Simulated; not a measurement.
Reactions of `CCC(C)(C)O`.

Program: an electronic-structure code. Geometries: PBE0-D4/def2-TZVP. ΔE: electronic, gas phase. CBS: MP2 limit from def2 TZ/QZ plus the TZ coupled-cluster correction, frozen cores. This one scheme is used for every species, atoms too. DFT in def2-TZVPP. No spin–orbit coupling; open shells (•) take unrestricted orbitals. Spin–orbit coupling would lower the free atoms: a little for C, O. One conformer a species, not always the lowest.

| reaction | HF/CBS(def2) (kcal/mol) | r2SCAN-D4 (kcal/mol) | CCSD/CBS(def2) (kcal/mol) | CCSD(T)/CBS(def2) (kcal/mol) |
| --- | --- | --- | --- | --- |
| `CCC(C)(C)O` + `SB(Cl)Cl` → `CSB(Cl)Cl` + `CCC(C)O` | 2.0 | 2.7 | 3.6 | 3.6 |
| `CCC(C)(C)O` → 5 C• + 12 H• + O• | 1271.2 | 1702.3 | 1680.2 | 1700.8 |
| `CCC(C)(C)O` + H–F → `CC(C)(O)F` + ethane | -10.1 | -5.6 | -1.0 | -0.1 |
| `CCC(C)(C)O` + H₂ → tert-butanol + CH₄ | -22.7 | -17.7 | -17.9 | -16.9 |
| `CCC(C)(C)O` → `[CH2]` (triplet) + tert-butanol | 66.8 | 97.5 | 100.6 | 103.4 |
| `CCC(C)(C)O` → `CCCC(C)O` | 0.7 | 3.3 | 2.9 | 3.4 |
| `CCC(C)(C)O` + H₂S → `CCC(C)(C)S` + H₂O | -0.1 | -4.0 | -5.5 | -6.4 |
| `CCC(C)(C)O` + `CC[NH][AlH2]` → `CC[N](C)[AlH2]` + tert-butanol | 8.0 | 6.7 | 7.8 | 7.5 |
| `CCC(C)(C)O` → `CC(C)C(C)O` | 1.5 | 2.3 | 2.1 | 2.2 |
| `CCC(C)(C)O` → `CC(C)CCO` | 3.9 | 5.8 | 5.4 | 5.8 |

Largest T1 diagnostic: 0.012, for `SB(Cl)Cl`.

Wall times of runs on species here (2 to 18 atoms): PBE0-D4/def2-TZVPP single point (19 runs), 0.05 to 6 s each on 2 to 4 threads, plus one NVIDIA H100 GPU for 5 of the runs; PBE0-D4/def2-TZVP vibrational analysis (13 runs), 0.15 s to 3.7 min each on 2 to 4 threads. They ran on various AMD EPYC, Arm Neoverse and Intel Xeon processors (where recorded). Some hosts and some GPUs were shared with other jobs. The program was a development build.
